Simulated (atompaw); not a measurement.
# Po: PAW (atompaw) pseudisation with PBE, scalar-relativistic reference atom.

- Element: Po
- Generator: atompaw 4.2.0.5
- Type: PAW
- Functional: PBE
- Relativity: scalar-relativistic
- Frozen core: [Xe] 4f14 5d10
- Valence charge: 6
- Reference configuration: 6s2 6p4
- Partial waves: 6s (bound): rc 2.10 bohr; 6s channel at 0.9 Ry: rc 2.10 bohr; 6p (bound): rc 2.50 bohr; 6p channel at 0.2 Ry: rc 2.50 bohr; 6d channel at 0.15 Ry: rc 2.00 bohr
- Local potential: ultrasoft scheme with l = 3 at 0 Ry, radius 2.25 bohr
- Core correction: smooth core density matched at 2.00 bohr
- Augmentation charge: besselshape compensation charge, radius 2.20 bohr; PAW radius 2.50 bohr; waves and projectors: custom rrkj gramschmidtortho

All-electron outer shells of the reference configuration (PBE, scalar-relativistic, ld1.x):

```tsv
shell	level (eV)	outermost node (bohr)	outermost maximum (bohr)
5p	-106.19	0.47	0.83
5d	-33.23	0.50	0.99
6s	-16.91	0.96	1.79
6p	-5.62	1.11	2.30
```

(1) Does this generation succeed?

Results:

(1) No. atompaw 4.2.0.5 stopped with "atompaw: The overlap operator has at least one negative eigenvalue!": the overlap operator built from these waves and projectors is not positive definite.

Cost: the atompaw run behind this lasted 6.8 s of wall time on one thread (processor not recorded).
